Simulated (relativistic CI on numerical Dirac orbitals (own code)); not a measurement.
## Electric-dipole transitions in Bh⁷⁰⁺

Method of calculation: Dirac-Coulomb-Breit CI, orbitals from a KLI potential per configuration, model QED, unscaled Slater integrals (own radial code, finite nucleus).

Configurations in the expansion (outside the closed core [Ar] 3d10): 4s²4p⁶4d, 4s²4p⁶4f, 4s²4p⁵4d², 4s²4p⁵4d4f, 4s4p⁶4d², 4s4p⁶4d4f, 4s²4p⁶5s, 4s²4p⁶5p, 4p⁶4d³, 4p⁵4d⁴, 4p⁵4d³4f, 4s4p⁶4f², 4s4p⁵4f³, 4p⁶4f³. Double excitations out of closed p, d and f shells are left out; levels of such configurations are missing from the list, as are those of other unlisted configurations, and high levels can miss mixing partners.

```csv
λ vac (nm),Lower,Upper,A (s⁻¹),gf,Branching (%)
1.2052,4s²4p⁶4d ²D3/2 [1],4s²4p⁵4d² ²D°3/2 [110],4.64e+13,4.05e+00,99.9
1.2109,4s²4p⁶4d ²D5/2 [2],4s²4p⁵4d² ²P°3/2 [118],2.98e+13,2.62e+00,100.0
1.2139,4s²4p⁶4f ²F°7/2 [24],4s²4p⁵4d4f ²G9/2 [155],2.47e+13,5.45e+00,86.8
1.2142,4s²4p⁶4d ²D5/2 [2],4s²4p⁵4d² ²F°7/2 [117],2.98e+13,5.27e+00,100.0
1.2171,4s²4p⁶4f ²F°7/2 [24],4s²4p⁵4d4f ²F7/2 [154],2.63e+13,4.67e+00,85.3
1.2181,4s²4p⁶4d ²D5/2 [2],4s²4p⁵4d² ²D°5/2 [116],3.06e+13,4.08e+00,100.0
1.3262,4s²4p⁵4d² ²H°11/2 [13],4s4p⁶4d² ²G9/2 [130],1.81e+13,4.78e+00,57.2
1.3272,4s²4p⁵4d² ²G°7/2 [6],4s4p⁶4d² ⁴F5/2 [120],2.08e+13,3.29e+00,63.3
1.3274,4s²4p⁵4d² ⁴D°3/2 [3],4s4p⁶4d² ⁴F3/2 [119],1.30e+13,1.37e+00,37.8
1.3324,4s²4p⁵4d² ⁴G°9/2 [9],4s4p⁶4d² ⁴F7/2 [127],1.81e+13,3.84e+00,56.1
1.3331,4s²4p⁵4d² ⁴G°11/2 [25],4s4p⁶4d² ⁴F9/2 [140],1.78e+13,4.74e+00,58.0
2.5280,4s²4p⁶4d ²D3/2 [1],4s²4p⁶4f ²F°5/2 [23],6.86e+12,3.95e+00,100.0
2.5963,4s²4p⁵4d² ⁴F°5/2 [5],4s²4p⁵4d4f ⁴G7/2 [45],2.39e+12,1.94e+00,75.5
2.6153,4s²4p⁵4d² ²G°7/2 [6],4s²4p⁵4d4f ²H9/2 [44],3.02e+12,3.09e+00,98.4
2.6486,4s²4p⁵4d² ²H°11/2 [13],4s²4p⁵4d4f ²I13/2 [73],2.48e+12,3.65e+00,99.8
2.6862,4s²4p⁶4d ²D5/2 [2],4s²4p⁵4d² ²D°5/2 [33],5.91e+12,3.84e+00,99.9
2.7066,4s²4p⁶4d ²D5/2 [2],4s²4p⁵4d² ²P°3/2 [32],4.38e+12,1.92e+00,99.9
2.7356,4s²4p⁶4d ²D3/2 [1],4s²4p⁵4d² ²D°3/2 [21],4.28e+12,1.92e+00,99.9
2.7931,4s²4p⁶4d ²D5/2 [2],4s²4p⁵4d² ²F°7/2 [31],2.83e+12,2.65e+00,100.0
2.8504,4s²4p⁶4f ²F°5/2 [23],4s²4p⁵4d4f ²G7/2 [90],4.50e+12,4.39e+00,92.4
```

Terms are leading LS components. Brackets give the number of a level in order of energy, since labels repeat. The list gives strong lines, with weight on those to low levels, without lines whose two gauges differ by over a factor of 2.5, among the lowest 200 of 2140 levels, so that lines to higher ones, which can be the strongest, are missing. Levels whose partners in the same complex of configurations lie outside the list can be far off, and so can their lines. Rates are taken at the computed energies, electric ones in the length gauge.

At this charge energies of transitions that change n are usually good to better than 1 %, and those within a shell (Δn = 0) to a few per cent.

LS names give the leading component of a level, which can be under half, so a name can repeat, a term be missing and a line seem to break the LS rules.

Cost: the run behind this took 2.4 s of wall time on one thread of Arm Neoverse N1. The host was shared, so the time is rough.
